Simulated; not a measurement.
Reactions of ClH6NOSi2 (`N[SiH](Cl)O[SiH3]`).

Isolated molecules relaxed with PBE0-D4/def2-TZVP; ΔE leaves out vibrations. CBS: MP2 limit from def2 TZ/QZ plus the TZ coupled-cluster correction, frozen cores. Functionals use def2-TZVPP. For Br, Ge outer-core shells are correlated without core-valence functions, which leaves a few kJ/mol of doubt a bond. Scalar relativity is left out up to krypton. Each species was taken in one conformer, which may not be the lowest.

```tsv
reaction	CCSD(T)/CBS(def2) (kJ/mol)
`N[SiH](Cl)O[SiH3]` + HBr → `N[SiH](Cl)Br` + silanol	33
`N[SiH](Cl)O[SiH3]` + `[OH][Al]([SiH3])[Cl]` → `N[SiH]([SiH3])O[SiH3]` + `[OH][Al]([Cl])[Cl]`	-22
`N[SiH](Cl)O[SiH3]` + `N[Si@@H]1N[C@@]1(O)F` → `N[SiH2]O[SiH](N)Cl` + `OC1(F)N[SiH2]1`	7
`N[SiH](Cl)O[SiH3]` + `N[SiH2]O[SiH](N)O` → `N[Si@H](Cl)O[Si@@H](N)O` + `N[SiH2]O[SiH3]`	2
`N[SiH](Cl)O[SiH3]` + `N[SiH](N)F` → `N[Si@H](F)N[Si@@H](N)Cl` + silanol	55
`N[SiH](Cl)O[SiH3]` + `F[SiH2][CH2][GeH3]` → `F[SiH](Cl)O[SiH3]` + `N[SiH2][CH2][GeH3]`	?
`N[SiH](Cl)O[SiH3]` + `N[SiH2][Si](N)(Cl)Cl` → `N[SiH](Cl)[Si](N)(Cl)Cl` + `N[SiH2]O[SiH3]`	-2
`N[SiH](Cl)O[SiH3]` + `C[SiH](N)BF` → `N[SiH](Cl)BF` + `C[SiH](N)O[SiH3]`	-10
`N[SiH](Cl)O[SiH3]` + `B[SiH2]N[SiH3]` → `N[Si]([SiH3])(Cl)O[SiH3]` + `B[SiH2]N`	?
`N[SiH](Cl)O[SiH3]` + `O[SiH](O)S` → `O[SiH](O)S[SiH3]` + `N[SiH](O)Cl`	?
```

(1) Fill in the missing values. (An estimate is asked.)

Largest T1 diagnostic: 0.013, for `OC1(F)N[SiH2]1`.

Answers

(1) The program gave: `N[SiH](Cl)O[SiH3]` + `F[SiH2][CH2][GeH3]` → `F[SiH](Cl)O[SiH3]` + `N[SiH2][CH2][GeH3]`: +6.0 kJ/mol; `N[SiH](Cl)O[SiH3]` + `B[SiH2]N[SiH3]` → `N[Si]([SiH3])(Cl)O[SiH3]` + `B[SiH2]N`: +61.7 kJ/mol; `N[SiH](Cl)O[SiH3]` + `O[SiH](O)S` → `O[SiH](O)S[SiH3]` + `N[SiH](O)Cl`: +38.1 kJ/mol.

Wall-clock times of runs on species here (2 to 14 atoms): PBE0-D4/def2-TZVPP single point (29 runs), 0.5 to 8.1 s each on 2 to 4 threads, plus one NVIDIA H100 GPU for 10 of the runs; PBE0-D4/def2-TZVP vibrational analysis (17 runs), 3.5 s to 4.6 min each on 2 to 4 threads, plus one NVIDIA H100 GPU for one of the runs. They ran on various AMD EPYC and Arm Neoverse processors (where recorded). Some hosts and some GPUs were shared, and the program was a development build.
